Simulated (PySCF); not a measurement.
# Deuteron quadrupole couplings in `N[SiH2][SiH2]C(F)(F)CF`

C2H8F3NSi2.
Z-matrix (Å and degrees, GFN2-xTB geometry), rows numbered from 1:
```
N 
Si  1  1.7257
Si  2  2.3086  1  103.02
C   3  1.9483  2  108.60  1   166.63
F   4  1.3761  3  109.93  2   -46.90
F   4  1.3711  3  110.74  2  -161.15
C   4  1.5192  3  114.16  2    76.40
F   7  1.3741  4  109.50  3   -21.73
H   1  1.0072  2  119.71  3   -52.41
H   1  1.0071  2  118.80  3   169.40
H   2  1.4639  1  103.88  3  -120.71
H   2  1.4777  1  114.89  3   122.31
H   3  1.4676  2  120.14  1   -77.18
H   3  1.4713  2  117.67  1    53.40
H   7  1.0938  4  112.05  3  -140.81
H   7  1.0931  4  109.76  3    95.88
```

Level: PBE0/pcSseg-1 (PySCF, non-relativistic); Q(2H) = 0.00286 b; rigid geometry, the same for H and D, with no vibrational averaging.

Question: Rank these positions by the coupling χzz of a deuteron there, largest first.
A. H10 (N–H hydrogen)
B. H11 (Si–H hydrogen)
C. H16 (methylene hydrogen)
D. H12 (Si–H hydrogen)

Answer: A (289 kHz), C (193 kHz), B (108 kHz), D (101 kHz).

Question: What are Vzz, η and χzz (234.96 MHz × Q × Vzz) at all hydrogens?

Answer: 
| atom | bonded to | bond length (Å) | Vzz (au) | η | χzz (kHz) |
| --- | --- | --- | --- | --- | --- |
| H9 | N1 | 1.007 | 0.4284 | 0.17 | 288 |
| H10 | N1 | 1.007 | 0.4296 | 0.17 | 289 |
| H11 | Si2 | 1.464 | 0.1614 | 0.03 | 108 |
| H12 | Si2 | 1.478 | 0.1497 | 0.02 | 101 |
| H13 | Si3 | 1.468 | 0.1604 | 0.04 | 108 |
| H14 | Si3 | 1.471 | 0.1577 | 0.01 | 106 |
| H15 | C7 | 1.094 | 0.2873 | 0.08 | 193 |
| H16 | C7 | 1.093 | 0.2870 | 0.06 | 193 |

Question: Average by the element that carries the hydrogen.

Answer: on N: 288 kHz over 2 positions, mean bond length 1.007 Å; on Si: 106 kHz over 4 positions, mean bond length 1.470 Å; on C: 193 kHz over 2 positions, mean bond length 1.093 Å.

Isolated species at its GFN2-xTB geometry (one conformer only). GFN2-xTB bond lengths can be off by several hundredths of an ångström, more for odd bonds, and the gradients follow them. A larger basis could move these couplings by a tenth or more.

Cost: the PBE0/pcSseg-1 NMR shielding run behind this (16 atoms in its input) took 29 s on one thread of Arm Neoverse V2, with a peak memory of 0.84 GiB. The host was shared, so the time is rough.
